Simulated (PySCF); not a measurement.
chromium atom (Cr), septet.

Input for PySCF:
```python
from pyscf import gto, scf, dft

mol = gto.M(
    atom='''
Cr    0.000000    0.000000    0.000000
''',
    basis='def2-svp',
    charge=0,
    spin=6,
    verbose=5,
)

mf = dft.UKS(mol)
mf.xc = 'lda,vwn'
mf.kernel()
```

What does this run give for the HOMO energy, number of basis functions, <S^2>, total energy?


```
Quantity                           Value
-------------------------  -------------
HOMO energy                     -3.26 eV
number of basis functions             31
<S^2>                             12.000
total energy               -1042.0220 Eh
```

These values belong to the state on which the SCF converged, which isn't shown to be the lowest.
